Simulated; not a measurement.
K12+, configuration [He] 2s1 2p3 3p1 (not the ground configuration). Calculated with a radial shooting solver on a logarithmic mesh with Libxc functionals: non-relativistic Kohn-Sham, r2SCAN, spin-unpolarised, spherical densities, point nucleus; meta-GGA in the generalised Kohn-Sham scheme.

Radial electron density D(r) = 4 pi r^2 rho(r):

r (bohr),D(r) (e/bohr)
0.002958,0.4312
0.003672,0.6464
0.004593,0.9769
0.005747,1.464
0.007132,2.139
0.008923,3.128
0.01116,4.497
0.01385,6.256
0.01733,8.584
0.02169,11.40
0.02691,14.42
0.03367,17.52
0.04212,20.03
0.05228,21.24
0.06541,20.73
0.08183,18.46
0.1016,15.37
0.1271,12.61
0.159,11.52
0.1973,12.02
0.2468,12.65
0.3063,11.66
0.3832,8.583
0.4794,4.963
0.595,2.720
0.7444,1.863
0.9314,1.381
1.156,0.7418
1.446,0.2227
1.809,0.03302
2.245,0.002338

D(r) has 2 maxima, at r = 0.0553, 0.247 bohr, and minima at 0.162 bohr, inside which lie 2.34 electrons.

The run behind this took 0.03 s of wall time on one thread of Arm Neoverse V2. The host was shared with other jobs.
